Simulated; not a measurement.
Consider the cleavage of the Si–Ge bond: `[SiH3][GeH2][SH]` + `[CH3][In]([OH])[F]` → `[CH3][In]([F])[O][SiH3]` + `[SH][GeH3]`.

Calculated with an electronic-structure code (gas phase, PBE0-D4/def2-TZVP geometries, no zero-point term in ΔE). CBS: MP2 limit from def2 TZ/QZ plus the TZ coupled-cluster correction, frozen cores. Functionals use def2-TZVPP. Elements past krypton have def2 core potentials. For Ge, In outer-core shells are correlated without core-valence functions, which leaves a few kJ/mol of doubt a bond. Scalar relativity is left out up to krypton. One conformer a species, not always the lowest.

| level | ΔE (kJ/mol) |
| --- | --- |
| r2SCAN0-D4 | -86.5 |
| CAM-B3LYP-D4 | -93.7 |
| ωB97M-V | -88.7 |
| revPBE | -62.9 |
| r2SCANh | -84.1 |
| CAM-B3LYP | -94.8 |
| MP2/def2-QZVPP | -93.1 |
| CCSD/CBS(def2) | -91.5 |

Problem. What does CCSD(T)/CBS give? (Best estimate.)

Solution. The program gave: -87.9 kJ/mol. The listed levels differ from it by 1.4, -5.8, -0.8, 25.0, 3.8, -6.9, -5.2, -3.6 kJ/mol.

Largest T1 diagnostic among the species: 0.016.

From PBE to PBE0 (25 % exact exchange), in def2-TZVPP and without D4, ΔE moves by −10.0 kJ/mol. In def2-TZVPP, CCSD(T) changes the Hartree–Fock value by +29.0 kJ/mol (the triples alone add +3.6 kJ/mol) and MP2 changes it by +25.5 kJ/mol.

CCSD(T)/CBS has its own doubt, a few kJ/mol and more with outer-core shells, so smaller differences from it don't rank the levels.

Wall-clock times of runs on species here (6 to 11 atoms): PBE0-D4/def2-TZVPP single point (4 runs), 1.6 to 9.5 s each on 2 threads; PBE0-D4/def2-TZVP vibrational analysis (4 runs), 33 s to 3.1 min each on 2 threads, plus one NVIDIA H100 GPU for one of the runs. The processor was Intel Xeon Platinum 8259CL (where recorded). Some hosts and some GPUs were shared, and the program was a development build.
